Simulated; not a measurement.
Es II, 98 electrons, occupied as [Rn] 5f10 7s2 (not the ground configuration).

Method: Dirac Kohn-Sham, PBE, spin-unpolarised, spherical densities, point nucleus; open shells fill j = l - 1/2 first; computed with a radial shooting solver on a logarithmic mesh with Libxc functionals.

Energy parts (eV):
| part | energy |
|---|---|
| total | -925371.93 |
| kinetic | 1191049.71 |
| electron-nucleus | -2441557.41 |
| Hartree | 340105.27 |
| exchange-correlation | -14969.50 |

Orbitals (lengths in bohr, moments of r in powers of bohr; <r^-3> diverges for s and p1/2):
| orbital | occ. | eigenvalue (eV) | <r^-3> | <r^4> |
|---|---|---|---|---|
| 1s1/2 | 2 | -138984.6 | - | 1.303e-07 |
| 2s1/2 | 2 | -26715.63 | - | 0.00001700 |
| 2p1/2 | 2 | -25804.71 | - | 9.513e-06 |
| 2p3/2 | 4 | -20247.05 | 46280 | 0.00002060 |
| 3s1/2 | 2 | -6905.903 | - | 0.0006044 |
| 3p1/2 | 2 | -6494.867 | - | 0.0005064 |
| 3p3/2 | 4 | -5189.524 | 11860 | 0.0008869 |
| 3d3/2 | 4 | -4564.244 | 2126 | 0.0005503 |
| 3d5/2 | 6 | -4311.995 | 1562 | 0.0006423 |
| 4s1/2 | 2 | -1840.965 | - | 0.01183 |
| 4p1/2 | 2 | -1652.425 | - | 0.01184 |
| 4p3/2 | 4 | -1299.683 | 3260 | 0.01947 |
| 4d3/2 | 4 | -1007.853 | 557.4 | 0.01957 |
| 4d5/2 | 6 | -945.0051 | 397.3 | 0.02231 |
| 4f5/2 | 6 | -560.5134 | 102.5 | 0.02106 |
| 4f7/2 | 8 | -543.1713 | 94.93 | 0.02242 |
| 5s1/2 | 2 | -430.5531 | - | 0.1949 |
| 5p1/2 | 2 | -353.5938 | - | 0.2266 |
| 5p3/2 | 4 | -263.0756 | 831.6 | 0.3773 |
| 5d3/2 | 4 | -151.8582 | 121.6 | 0.5856 |
| 5d5/2 | 6 | -138.4335 | 85.04 | 0.6797 |
| 5f5/2 | 6 | -17.6073 | 11.74 | 4.503 |
| 5f7/2 | 4 | -15.7249 | 10.51 | 5.325 |
| 6s1/2 | 2 | -69.6589 | - | 4.627 |
| 6p1/2 | 2 | -46.6427 | - | 7.406 |
| 6p3/2 | 4 | -32.1288 | 124.0 | 14.97 |
| 7s1/2 | 2 | -10.9112 | - | 233.7 |

The highest occupied level is 7s1/2 at -10.911 eV. Summed over all electrons, <r^2> = 74.73 bohr^2, which gives a Langevin (diamagnetic) susceptibility term of -59.2 x 10^-6 cm^3/mol.

The calculation behind this needed 0.25 s of wall time on one thread (processor not recorded).
